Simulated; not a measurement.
```yaml
crystal:
  periodic: [false, false, false]
  atoms:
    - {symbol: Sn, position_ang: [-1.141638, -0.079594, -2.060526]}
    - {symbol: Sn, position_ang: [-0.544042, -1.906729, 1.273963]}
    - {symbol: Sn, position_ang: [2.323641, 0.046546, -0.390425]}
    - {symbol: Sn, position_ang: [-0.637970, 1.939740, 1.177221]}
    - {symbol: Se, position_ang: [-2.418946, -0.048710, 0.406708]}
    - {symbol: Se, position_ang: [1.188537, 0.083232, 2.145216]}
    - {symbol: Se, position_ang: [0.663816, -2.019462, -1.225865]}
    - {symbol: Se, position_ang: [0.566601, 1.984966, -1.326292]}
basis:
  gaussian: {orbitals: def2-TZVP}
total_charge: 1
magnetization: {spin_polarized: true, initial_magnetization: 1}
hamiltonian: {xc: pbe0, dispersion: d4}
scf: {omitted_lower_state_checks: [starts]}
output: {orbitals: {seedname: orbitals}}
```

```sh
$ dft run in.yaml --threads 4 --pin off --events-out ev --progress --plain --max-ram 6963MiB
```

Q: Does this run fit into the memory that it is given?

A: No. It has 392 basis functions, and the program plans for 8 GiB where 7 GiB are given.

The PBE0-D4/def2-TZVP single point behind this (8 atoms in its input) lasted 8.5 s of wall time on 4 threads of Arm Neoverse V1. The host was shared, so the time is rough. The program was a development build.
